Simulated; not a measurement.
Reaction (cleavage of the Ge–In bond): `[F][GeH2][InH2]` + `[CH3][Zn][TeH]` → `[CH3][Zn][Te][GeH2][F]` + `[InH3]`

Isolated molecules relaxed with PBE0-D4/def2-TZVP; ΔE leaves out vibrations. CBS: MP2 limit from def2 TZ/QZ plus the TZ coupled-cluster correction, frozen cores. Functionals use def2-TZVPP. def2 core potentials past Kr. For Ge, In, Te outer-core shells are correlated without core-valence functions, which leaves a few kJ/mol of doubt a bond. Scalar relativity is left out up to krypton. Each species was taken in one conformer, which may not be the lowest.

```json
{"level": "revPBE-D4", "ΔE (eV)": "-0.37"}
{"level": "r2SCANh-D4", "ΔE (eV)": "-0.44"}
{"level": "BHLYP-D4", "ΔE (eV)": "-0.44"}
{"level": "CAM-B3LYP-D4", "ΔE (eV)": "-0.38"}
{"level": "B2PLYP", "ΔE (eV)": "-0.36"}
{"level": "revPBE", "ΔE (eV)": "-0.24"}
{"level": "SCS-MP2/def2-TZVPP", "ΔE (eV)": "-0.44"}
{"level": "CCSD/CBS(def2)", "ΔE (eV)": "-0.38"}
```

Q: What does CCSD(T)/CBS give? (Best estimate.)

A: the program gave: -0.41 eV. The listed levels differ from it by 0.04, -0.03, -0.03, 0.03, 0.05, 0.17, -0.03, 0.03 eV.

Largest T1 diagnostic among the species: 0.014.

At CCSD(T), def2-SVP lies −0.13 eV from the extrapolated value and def2-TZVPP −0.01 eV. The D4 term adds −0.10 eV with B3LYP and −0.05 eV with PBE0; it sums over pairs of atoms, weighted by their polarisabilities, and B3LYP, whose exchange is more repulsive, gets the larger term. From PBE to PBE0 (25 % exact exchange), in def2-TZVPP and without D4, ΔE moves by −0.06 eV.

B3LYP here is the variant with VWN-RPA as its local correlation; programs differ in this.

CCSD(T)/CBS has its own doubt, a few kJ/mol and more with outer-core shells, so smaller differences from it don't rank the levels.

Wall times of runs on species here (4 to 10 atoms): revPBE-D4/def2-TZVPP single point (4 runs), 0.95 to 3.6 s each on 2 to 4 threads, plus one NVIDIA H100 GPU for one of the runs; CCSD(T)/def2-TZVPP single point (2 runs), 3.8 s to 2.7 min each on 2 threads. They ran on various AMD EPYC and Arm Neoverse processors (where recorded). Some hosts and some GPUs were shared, and the program was a development build.
